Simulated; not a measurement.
Results of a calculation; reference values are marked as such.
Species: Ra. Configuration: [Rn] 7s2. Code: a radial shooting solver on a logarithmic mesh with Libxc functionals. Model: Dirac Kohn-Sham, PBE, spin-unpolarised, spherical densities, point nucleus.

Normalised radial functions P(r) = r R(r) (large component), r in bohr:

r,5d3/2,5d5/2,6s1/2
0.002439,0.0004,0.0001,0.0900
0.003386,0.0008,0.0004,0.1033
0.004662,0.0017,0.0009,0.1125
0.006472,0.0036,0.0022,0.1128
0.008913,0.0078,0.0052,0.0976
0.01237,0.0169,0.0124,0.0587
0.01704,0.0354,0.0277,-0.0057
0.02347,0.0713,0.0589,-0.0879
0.03257,0.1375,0.1189,-0.1593
0.04486,0.2381,0.2142,-0.1623
0.06227,0.3627,0.3389,-0.0482
0.08576,0.4388,0.4273,0.1429
0.119,0.3429,0.3587,0.2432
0.1639,-0.0078,0.0364,0.0640
0.2276,-0.4774,-0.4331,-0.2722
0.3134,-0.6119,-0.6132,-0.2786
0.4351,-0.1038,-0.1659,0.1976
0.5992,0.7113,0.6353,0.5070
0.8318,1.1646,1.1351,0.0745
1.145,0.9560,0.9789,-0.6619
1.59,0.4670,0.5032,-0.9232
2.19,0.1394,0.1595,-0.6182
3.04,0.0216,0.0268,-0.2242
4.186,0.0016,0.0022,-0.0448
5.811,0.0000,0.0001,-0.0039
8.003,0.0000,0.0000,-0.0001
11.11,0.0000,0.0000,0.0000
15.3,0.0000,0.0000,0.0000

5d3/2: eigenvalue -72.081 eV, 2 radial nodes at r = 0.163, 0.454 bohr, <r> = 0.979 bohr, 90 % of the charge inside 1.44 bohr. 5d5/2: eigenvalue -66.536 eV, 2 radial nodes at r = 0.168, 0.467 bohr, <r> = 1.01 bohr, 90 % of the charge inside 1.48 bohr. 6s1/2: eigenvalue -34.737 eV, 5 radial nodes at r = 0.0166, 0.0679, 0.174, 0.387, 0.859 bohr, <r> = 1.68 bohr, 90 % of the charge inside 2.39 bohr.

Run time: the calculation behind this took 0.23 s of wall time on one thread (processor not recorded).
